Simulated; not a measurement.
Geometry (Å), basis def2-TZVPD:
```xyz
4

C     -0.99068     0.19143    -0.16200
S      0.56573    -0.10932     0.09251
H     -1.32804     1.00501    -0.80207
H     -1.77963    -0.40450     0.29389
```

Output of a run of the program:

```
WARN dft: RAYON_NUM_THREADS=1 ignored (pool sized by the plan → 1); use --threads N
Functional definition: CAM-B3LYP
integrals: 0.03 GiB planned
572 factors; their error is unknown
integrals: 0.06 GiB planned
215 factors; integrals over basis functions are off by at most 2.9e-5 eV
mean field: 0.37 GiB planned
mean field evaluation 1: about -11898.8696 eV, gradient 2.8e1 eV
mean field evaluation 2: about -11897.6013 eV, gradient 3.1e1 eV
mean field evaluation 4: about -11902.5945 eV, gradient 1.1e0 eV
mean field evaluation 8: about -11902.6120 eV, gradient 4.5e-2 eV
mean field evaluation 16: about -11902.6280 eV, gradient 5.8e-5 eV
mean field -11902.62800627 eV, -437.4135113395 hartree, gradient 5.8e-5 eV, S^2 2.008971; 1 other end points of the search recorded, 0 dependent functions left out
reference -11902.62811160 eV, -437.4135152104 hartree; 13, 11 occupied and 88, 90 virtual orbitals, 572 factors
Total energy: -11902.62811160 eV, -437.4135152104 hartree
```

Write an input that produces this run.

This is not unique; one that fits is 
Input:
```yaml
crystal:
  periodic: [false, false, false]
  atoms:
    - {symbol: C, position_ang: [-0.99068060, 0.19143410, -0.16200049]}
    - {symbol: S, position_ang: [0.56573450, -0.10931967, 0.09251142]}
    - {symbol: H, position_ang: [-1.32804142, 1.00501434, -0.80207335]}
    - {symbol: H, position_ang: [-1.77962703, -0.40450423, 0.29389360]}
basis:
  gaussian:
    orbitals: def2-TZVPD
hamiltonian:
  xc: {name: CAM-B3LYP}
magnetization: {spin_polarized: true, initial_magnetization: 2}
```
